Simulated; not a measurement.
Results of a calculation; reference values are marked as such.
Species: Tl XII. Configuration: [Xe] 4f14 5d2.

Level of theory: non-relativistic Kohn-Sham, LDA (Slater exchange, Perdew-Wang correlation), spin-polarised, spherical densities, point nucleus; open shells are filled with parallel spins first (spin-orbit coupling, left out, can overturn this in heavy ions); relativity is left out, which matters for an element this heavy (a radial shooting solver on a logarithmic mesh with Libxc functionals).

Energy parts (eV):
part                       energy
total                  -514885.87
kinetic                 514728.37
electron-nucleus      -1212198.82
Hartree                 191831.29
exchange-correlation     -9246.70

Orbitals (lengths in bohr, moments of r in powers of bohr; r(max) is where P^2 peaks):
orbital  occ.  eigenvalue (eV)      <r>   <1/r>   r(max)      <r^2>
1s up       1        -77140.67  0.01870   80.41  0.01241  0.0004670
1s down     1        -77140.66  0.01870   80.41  0.01241  0.0004670
2s up       1        -13123.03  0.07866   18.95  0.06740   0.007248
2s down     1        -13122.72  0.07866   18.95  0.06740   0.007248
2p up       3        -12641.62  0.06643   18.99  0.05223   0.005340
2p down     3        -12641.37  0.06643   18.99  0.05223   0.005340
3s up       1        -3258.048   0.1981   7.360   0.1839    0.04468
3s down     1        -3257.877   0.1981   7.360   0.1839    0.04468
3p up       3        -3028.988   0.1885   7.320   0.1728    0.04105
3p down     3        -3028.820   0.1885   7.320   0.1728    0.04105
3d up       5        -2600.397   0.1643   7.257   0.1354    0.03151
3d down     5        -2600.170   0.1643   7.257   0.1354    0.03151
4s up       1        -859.7135   0.4337   3.239   0.4083     0.2117
4s down     1        -859.4166   0.4336   3.239   0.4084     0.2116
4p up       3        -759.6991   0.4366   3.155   0.4069     0.2161
4p down     3        -759.3830   0.4365   3.156   0.4069     0.2160
4d up       5        -574.9436   0.4413   2.982   0.3980     0.2244
4d down     5        -574.5731   0.4411   2.982   0.3980     0.2241
4f up       7        -324.9171   0.4524   2.670   0.3513     0.2435
4f down     7        -324.4742   0.4517   2.672   0.3513     0.2426
5s up       1        -286.0611   0.9257   1.445   0.8753     0.9539
5s down     1        -284.0890   0.9244   1.449   0.8738     0.9514
5p up       3        -250.5120   0.9735   1.363   0.9131      1.058
5p down     3        -248.4665   0.9723   1.365   0.9115      1.056
5d up       2        -189.6572    1.096   1.189    1.011      1.349
5d down     0        -187.5336    1.096   1.190    1.009      1.350
6s up       0        -137.2772    1.729  0.7689    1.712      3.313
6s down     0        -135.9671    1.738  0.7635    1.718      3.348
6p up       0        -123.3499    1.835  0.7250    1.819      3.741
6p down     0        -122.1974    1.846  0.7192    1.826      3.786
5f up       0        -121.8536    1.401  0.9104    1.274      2.222
5f down     0        -119.9459    1.411  0.9041    1.278      2.254
6d up       0         -99.5977    2.087  0.6405    2.079      4.865
6d down     0         -98.7507    2.102  0.6349    2.092      4.935

The highest occupied level is 5d up at -189.66 eV. Spin moment in Bohr magnetons: 2. Virial ratio -V/T = 2.00031. For comparison, the ionisation energy in NIST's Atomic Spectra Database is 198 eV (theoretical). In exact Kohn-Sham theory the highest level is minus the ionisation energy, but local and semilocal functionals leave it too shallow, through self-interaction and a potential that decays too fast; potentials with the right tail come closer. Summed over all electrons, <r^2> = 19.01 bohr^2, which gives a Langevin (diamagnetic) susceptibility term of -15.1 x 10^-6 cm^3/mol. The spin density at the nucleus is -1.975 e/bohr^3 (1s -0.092, 2s -0.190, 3s -0.205, 4s -0.035, 5s -1.453). The density falls to 0.001 e/bohr^3 at r = 2.28 bohr. The electron density at the nucleus is 3.812e+05 e/bohr^3.

Timing: the run behind this needed 0.33 s of wall time on one thread (processor not recorded).
